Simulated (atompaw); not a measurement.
# Pseudopotential generation for phosphorus (P): PAW (atompaw), PBEsol, scalar-relativistic.

The input file (atompaw 4.2.0.5):

```
P 15
GGA-PBESOL scalarrelativistic loggrid 1500 logderivrange -3 5 201
3 3 0 0 0 0
3 1 3
0 0 0
c
c
v
c
v
1
1.75 1.25 1.55 1.35
y
-0.6
n
y
1.45
n
custom polynom vanderbiltortho besselshape
bessel
1.75
1.75
1.75
1.75
PWSCFOUT
UPFDX 0.0125d0 UPFXMIN -7.d0 UPFZMESH 15.d0
END
```

Command:

```bash
atompaw < P.input > P.log
```

Resulting log (summary file):

```
Completed calculations for P (AE)

 Exchange-correlation type: GGA, Perdew-Burke-Ernzerhof modified (PBEsol)

 Radial integration grid is logarithmic
 r0 =   5.3031253E-04 h =   7.9546880E-03   n =      1500 rmax =   8.0000000E+01

 Scalar relativistic calculation

 AEatom converged in  31 iterations
   nz     =  15.00
   delta  =       4.962958729206E-17

 All Electron Orbital energies:
  n  l      occupancy      energy
  1  0      2.0000000E+00 -1.5289727E+02
  2  0      2.0000000E+00 -1.2757081E+01
  3  0      2.0000000E+00 -1.0228961E+00
  2  1      6.0000000E+00 -9.1381529E+00
  3  1      3.0000000E+00 -4.0275382E-01

 Total energy
   Total                    :     -682.62685302615523

 ---
 Completed calculations for P (SC)

 Exchange-correlation type: GGA, Perdew-Burke-Ernzerhof modified (PBEsol)

 Radial integration grid is logarithmic
 r0 =   5.3031253E-04 h =   7.9546880E-03   n =      1500 rmax =   8.0000000E+01

 Scalar relativistic calculation

 SCatom converged in   4 iterations
   nz     =  15.00
   delta  =       2.335559639022E-17

 Valence Electron Orbital energies:
  n  l      occupancy      energy
   3  0      2.0000000E+00 -1.0228961E+00
   3  1      3.0000000E+00 -4.0275382E-01

 Total energy
   Total                    :     -682.62685302636180
   Valence                  :      -53.92592553542737

 PAW parameters:
       lmax =            1
         rc =    1.7567775706067623
        irc =         1020
   rc_shape =    1.2576747230700704
    rc_vloc =    1.5591216668406103
    rc_core =    1.3510551530700683
   Vloc: truncated form - Vps(r)=A.sin(qr)/r for r<rc
   Projector type: polynomial pseudization + Vanderbilt ortho.
   Bessel compensation charge shape zeroed at   1.2577E+00

 Number of basis functions     4
 No.   n  nodes  l      Energy         Cp coeff         Occ
  1    3    2    0   -0.1022896E+01  0.1071036E+05  0.2000000E+01
  2  999    3    0   -0.6000000E+00  0.4484441E+04  0.0000000E+00
  3    3    1    1   -0.4027538E+00  0.6912564E+03  0.3000000E+01
  4  999    2    1    0.1450000E+01  0.7171779E+02  0.0000000E+00

 Eigenvalues of overlap operator (in the basis of projectors):
    1        4.86903920E-01
    2        5.17665110E-01
    3        2.90107090E+02
    4        1.35080667E+03

 Orbital leakage outside PAW augmentation regions
   orb  is_core?  %out_of_sphere
   1 0    T           0.00
   2 0    T           0.03
   3 0    F          52.37
   2 1    T           0.06
   3 1    F          69.64

 Summary of PAW energies
   Total valence energy     :    -53.92594027255362
   Smooth energy            :     27.10792957144980
   One center               :    -81.03386984400342
   Smooth kinetic           :      4.49892582602140
   Vloc energy              :      1.88512793244341
   Smooth exch-corr         :     -3.79292696743321
   One-center xc            :    -40.97524343256627
```

The run took about 2 s on one core of a shared server CPU.
